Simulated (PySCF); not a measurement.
**Structure revision by computed shifts**

A compound C5H13NOSi2 gives the data below (simulated from a calculation) and was assigned the structure `C=C([SiH2]N)C(=O)CC[SiH3]`.

$^{13}$C{$^{1}$H} NMR (computed): δ 177.9 (C), 160.0 (CH), 124.2 (CH), 49.6 (CH2), -4.2 (CH3).

$^{1}$H NMR (400 MHz, computed): δ 7.18 (m, 1H), 5.95 (m, 1H), 4.92 (br s, 1H), 4.66 (q, 2H), 4.26 (d, 3H), 3.13 (d, 2H), 0.34 (t, 3H).

PySCF 2.14.0 with density-fitted response routines calculation with PBE0/pcSseg-1 with gauge-including orbitals and geometry: GFN2-xTB; relativity neglected, in vacuum, one conformer, rapidly exchanging positions averaged.

Scale: $^{1}$H (31.72 ppm) and $^{13}$C (186.93 ppm) against TMS (reference shieldings calculated alike).

Question: Compare with the shifts computed for the proposed structure, pairing carbons in order of shift.

Answer: Numbering as in the mapped SMILES `[CH2:1]=[C:2]([SiH2:3][NH2:4])[C:5](=[O:6])[CH2:7][CH2:8][SiH3:9]`. Each H is labelled by its parent atom.

```csv
atom,computed for proposal,given list,difference
C5,217.5,177.9,+39.6
C2,158.4,160.0,-1.6
C1,146.2,124.2,+22.0
C7,36.8,49.6,-12.8
C8,5.4,-4.2,+9.6
```

The rms difference is 21.5 ppm and the largest +39.6 ppm at C5 (ketone carbonyl carbon). The carbon types in order of shift don't match either: C, C, CH2, CH2, CH2 for the proposal against C, CH, CH, CH2, CH3 in the data. The proposal doesn't fit.

Question: Which isomer fits?

Answer: `InChI=1S/C5H13NOSi2/c1-9-6-5(7)3-2-4-8/h2,4H,3,9H2,1,8H3,(H,6,7)/b4-2-`.

Carbon types of the structure: 1 × C, 2 × CH, 1 × CH2, 1 × CH3, leaving 6 H on heteroatoms. δC 177.9: amide carbonyl carbon; it is a carbonyl in resonance with an O or N lone pair, the region of acids, esters and amides. δC 160.0, 124.2: alkene CH; the olefinic region. δH 4.92: hydrogen on an amide-type nitrogen; exchangeable, gas-phase position. δH 3.13: hydrogen on an sp3 CH2 α to a carbonyl; α to C=O.

This is the structure that produced the data.

Exchangeable OH/NH protons stand at their gas-phase positions; hydrogen bonding in a real sample shifts them, mostly to higher δ. Shifts are as computed. Against solution values, carbons near 30 ppm lie about +3 ppm off and those near 130 ppm about +5 ppm. Of 1309 compounds with measured shifts, 239 miss one by over three times the rms of a fit or turn the order of signals round; such compounds aren't used in these exercises. Hydrogen bonding in solution deshields acid and N–H amide carbonyl carbons by as much as 10 ppm beyond these values. No couplings were computed; multiplicities are counted from neighbouring protons, with m where these are inequivalent, close in shift, in a saturated or five-membered ring or joined by F or P, and br s for small geminal =CH2 splittings.

Run times: of two timed runs behind this (PBE0/pcSseg-1 NMR shielding; inputs of 22 atoms), the shorter took 59 s of wall time and the longer 73 s, on one thread of Arm Neoverse V1. The hosts were shared with other jobs, which can slow a run.
